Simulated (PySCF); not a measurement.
C$_{2}$H$_{4}$O$_{2}$, triplet, geometry from GFN2-xTB (a higher spin typed on purpose: for a closed-shell molecule this is an excited state), with bond 5-1 at 1.8 times its length. Base run: PySCF with CASSCF(4,6)/6-31G.

PySCF was given this input:
```python
from pyscf import gto, scf, mcscf
import numpy

mol = gto.Mole()
mol.atom = '''
    C    -1.40558956   -0.23252543    0.36488159
    O    -0.14428792   -0.85389520    0.15637384
    C     0.92828655   -0.02252752   -0.01088862
    O     0.98491682    1.05055034   -0.70706714
    H    -1.69904423    1.16337603   -0.99165801
    H    -2.14607910   -1.02657899    0.28131666
    H    -1.46836334    0.21659235    1.36190653
    H     1.32184935    0.22408790    1.02711683
'''
mol.basis = '6-31g'
mol.spin = 2
mol.verbose = 4
mol.build()

mf = scf.ROHF(mol)
mf.kernel()
mc = mcscf.CASSCF(mf, 6, 4)
mc.fix_spin_(ss=2.0)
mc.kernel()
occ = numpy.linalg.eigvalsh(mc.fcisolver.make_rdm1(mc.ci, mc.ncas, mc.nelecas))[::-1]
ss = mc.fcisolver.spin_square(mc.ci, mc.ncas, mc.nelecas)[0]
print('natural occupations', occ.round(4), ' <S^2>', round(ss, 4))
```

Variants of this job, named by their change:

| change | ΔE vs base (mEh) | natural occupations | <S^2> of the state | core-seconds (rough) |
|---|---|---|---|---|
| base | 0.000 | 1.97 1.00 1.00 0.02 0.00 0.00 | 2.00 | 6 |
| orbitals = fixed (CASCI) | 22.227 | 2.00 1.00 1.00 0.00 0.00 0.00 | 2.00 | 0.9 |
| solver = newton | 0.000 | 1.97 1.00 1.00 0.02 0.00 0.00 | 2.00 | 5 |
| state_average = 2 states | ? | - | - | 4 |
| active space = 10 electrons, 9 orbitals | -104.6 | 2.00 1.98 1.97 1.91 1.00 1.00 0.09 0.03 0.02 | 2.00 | 20 |
| active space = 8 electrons, 6 orbitals | -28.424 | 2.00 2.00 1.86 1.00 1.00 0.14 | 2.00 | 10 |
| active space = 8 electrons, 9 orbitals | ? | ? | 2.00 | 20 |
| conv_tol = 1e-5 | 0.002 | 1.97 1.00 1.00 0.02 0.00 0.00 | 2.00 | 5 |
| fix_spin_ = off | 0.000 | 1.97 1.00 1.00 0.02 0.00 0.00 | 2.00 | 5 |
| active space = 6 electrons, 6 orbitals | -67.011 | 1.97 1.89 1.00 1.00 0.11 0.03 | 2.00 | 7 |
| active space = 4 electrons, 4 orbitals | ? | ? | 2.00 | 5 |

**Question.** Some entries are withheld; supply them.

**Answer.** 
- state_average = 2 states, ΔE vs base (mEh): -15.153
- active space = 8 electrons, 9 orbitals, ΔE vs base (mEh): -95.597
- active space = 8 electrons, 9 orbitals, natural occupations: 1.98 1.97 1.89 1.00 1.00 0.11 0.03 0.02 0.00
- active space = 4 electrons, 4 orbitals, ΔE vs base (mEh): 3.721
- active space = 4 electrons, 4 orbitals, natural occupations: 1.97 1.00 1.00 0.03

Active orbitals are taken around the Fermi level unless the row says otherwise; CASSCF can end in different local minima, and two programs can end on different orbitals. State-averaged rows give the lowest state. Averaging cannot take that state below the best state-specific energy in an active space of the same size, so the negative ΔE of that row shows that the base run stopped on a higher CASSCF(4,6) solution; every ΔE here is measured from that solution.

Open shells are given as the SCF converged; they aren't shown to be the lowest states, and a large step between rows can be another state.
